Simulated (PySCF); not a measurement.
Several compounds and their computed core spectra got separated.

Method: delta-SCF UKS SCAN, pcX-2 on the ionised atom, pcseg-1 elsewhere, spin-free X2C in PySCF. Geometries: PBE0-D3(BJ)/def2-SVP; isolated species, one conformer each.

Line lists (1s up to Mg, 2p3/2 beyond, nothing for Ge; areas count atoms within a level, one atom standing for each set equivalent by bonding):
1. C 1s: 291.73 eV; N 1s: 405.08 eV; P 2p3/2: 137.05 eV
2. C 1s: 289.84 (area 1), 289.90 (area 1), 290.11 (area 1), 290.66 (area 1), 290.74 (area 1), 291.00 (area 1), 291.74 (area 1) eV; N 1s: 403.57 eV; Si 2p3/2: 106.32 eV
3. C 1s: 289.53 (area 2), 291.13 (area 1), 293.60 (area 1) eV; N 1s: 405.05 eV; O 1s: 536.85 eV; Si 2p3/2: 106.42 (area 1), 106.72 (area 1) eV
4. B 1s: 197.91 eV; C 1s: 292.94 eV; O 1s: 539.47 eV; Cl 2p3/2: 206.23 eV
5. C 1s: 290.53 (area 2), 291.44 (area 1) eV; N 1s: 403.81 eV; Si 2p3/2: 106.68 eV

Structures:
A. `COBCl`
B. `CC(=O)N[SiH]1C[SiH2]C1`
C. `N#[C][GeH2][PH2]`
D. `C=C(C)/C=N\[SiH2]C(=C)C`
E. `[SiH3][N]([GeH3])C1CC1`

Problem. Which list belongs to which compound?

Solution. 
- 1 = C: no other candidate has this set of levels. C 1s: 291.73 cyano carbon; N 1s: 405.08 cyano nitrogen; P 2p3/2: 137.05 three-coordinate phosphorus.
- 2 = D: no other candidate has these counts of sites. C 1s: 289.84 terminal =CH2 carbon, 289.90 fully substituted alkene carbon, 290.11 terminal =CH2 carbon, 290.66 allylic carbon, 290.74 fully substituted alkene carbon, 291.00 allylic carbon, 291.74 C=N carbon; N 1s: 403.57 C=N nitrogen; Si 2p3/2: 106.32 SiH2 silicon.
- 3 = B: no other candidate has this set of levels. C 1s: 289.53 sp3 carbon bound to silicon (×2), 291.13 methyl carbon next to a carbonyl, 293.60 amide carbonyl carbon; N 1s: 405.05 amide nitrogen; O 1s: 536.85 amide oxygen; Si 2p3/2: 106.42 SiH2 silicon, 106.72 SiH silicon.
- 4 = A: no other candidate has this set of levels. B 1s: 197.91 three-coordinate boron; C 1s: 292.94 methoxy carbon; O 1s: 539.47 boron-bound oxygen; Cl 2p3/2: 206.23 chlorine bonded to B.
- 5 = E: no other candidate has these counts of sites. C 1s: 290.53 three-membered-ring carbon (×2), 291.44 sp3 carbon bound to nitrogen; N 1s: 403.81 silicon-bound nitrogen; Si 2p3/2: 106.68 SiH3 silicon.

The 2p values add to the ΔSCF energy of one spin-free hole a correction within the shell (spin–orbit coupling, ligand field). 2 of these hole states are spin-contaminated (⟨S²⟩ up to 0.89, against 0.75; counted from 0.85) and less certain.

Timing: 5 timed runs behind this (inputs of 8 to 22 atoms) took 17 s to 4.8 min of wall time each (median 1.9 min), on one thread of various Arm Neoverse and Intel Xeon processors (where recorded). Some hosts were shared, so the times are rough.
